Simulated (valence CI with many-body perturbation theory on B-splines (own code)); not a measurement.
**Hyperfine factors and g values of Ac⁶⁸⁺**

Calculated by valence CI with perturbative core correlation (CI+MBPT): three valence electrons over a frozen Dirac-Fock core [Ar], a basis of 7 s, 7 p, 8 d, 6 f, 4 g, 1 h functions for each j, with the one-electron correlation potential Σ1 (screened to all orders), the two-electron term Σ2, the three-electron term Σ3, Breit, model QED; selected single and double excitations, second order for the rest, scaled by the run's own slope (own B-spline code, finite nucleus).

The last digits are not significant, and no measured levels were compared; by estimate large intervals hold to a few tenths of a per cent, small ones and those within an open d or f shell to about a per cent. Excitations out of the core, of the other parity, are not computed and may begin above about 298 eV (a cautious bound); beyond it only levels of the ground parity were kept, without lifetimes. Only levels of the ground parity were solved; by the run's estimate the other parity begins above the list, which can be wrong where configurations are misplaced.

A/g_I is the dipole constant over the nuclear g factor μ/I (μ in nuclear magnetons, uniformly magnetised nucleus), B/Q the quadrupole constant per barn. Both hold the static response of the core; the bare values leave it out. Large factors of s and p1/2 electrons are usually good to 5 to 10 %; those of open d and f shells near neutrality can be off by tens of per cent, and small factors of p3/2, d and f electrons come from cancelling terms and can be off by a factor of two or in sign, in half-filled shells by more. B is blank for J = 1/2, where it vanishes, and for nearly pure S terms. Energies count from the lowest level.

Levels are named by their leading jj configuration (3d3/2^4 stands for four electrons in 3d with j = 3/2), which in mixed levels can hold well under half, so a name can repeat and another be missing. Letters in brackets count levels of one name in rising energy.

```tsv
Level	E (eV)	g	A/g_I (MHz)	A/g_I bare	B/Q (MHz/b)	B/Q bare
(3d3/2^3) J=3/2	0.00	0.746	211000	210000	-143000	-144000
(3d3/2^2 3d5/2) J=5/2 [a]	165.62	1.051	119000	119000	-76700	-77400
(3d3/2^2 3d5/2) J=3/2	173.19	1.142	95100	96300	-19000	-19100
(3d3/2^2 3d5/2) J=9/2	176.86	1.014	136000	136000	158000	159000
(3d3/2^2 3d5/2) J=7/2	178.25	1.020	132000	132000	66100	66300
(3d3/2^2 3d5/2) J=1/2	180.05	1.761	-99200	-94800		
(3d3/2^2 3d5/2) J=5/2 [b]	211.63	1.192	81200	82600	248000	249000
(3d3/2 3d5/2^2) J=7/2 [a]	341.55	1.127	92800	93900	-27800	-28100
(3d3/2 3d5/2^2) J=9/2	347.44	1.119	100000	101000	37700	37600
(3d3/2 3d5/2^2) J=3/2 [a]	354.83	1.082	116000	117000	-133000	-133000
(3d3/2 3d5/2^2) J=1/2	358.55	1.542	-50000	-46900		
(3d3/2 3d5/2^2) J=11/2	358.59	1.073	114000	115000	282000	283000
(3d3/2 3d5/2^2) J=5/2 [a]	359.33	1.318	27900	29900	139000	139000
(3d3/2 3d5/2^2) J=7/2 [b]	371.02	1.068	118000	119000	54800	55300
(3d3/2 3d5/2^2) J=5/2 [b]	372.34	1.069	121000	122000	-43800	-44000
(3d3/2 3d5/2^2) J=3/2 [b]	399.07	0.843	194000	194000	189000	190000
(3d5/2^3) J=9/2	524.12	1.166	79500	80700	10300	10400
(3d5/2^3) J=3/2	542.08	1.160	80400	81600	3890	3880
(3d5/2^3) J=5/2	554.63	1.167	79600	80800	9860	9920
```

Take the isotope of mass number 227, with I = 3/2, μ = 1.1 μN and Q = 1.74 b. What is the hyperfine structure of (3d3/2 3d5/2^2) J=7/2 [a]?

From the table A = 68100 MHz, B = -48300 MHz. Shifts from the centre of gravity in MHz: F = 2: -486000, F = 3: -247000, F = 4: 39400, F = 5: 345000.

The run behind this needed 13 s on one thread of Intel Xeon at 2.3 GHz. The host was shared with other jobs.
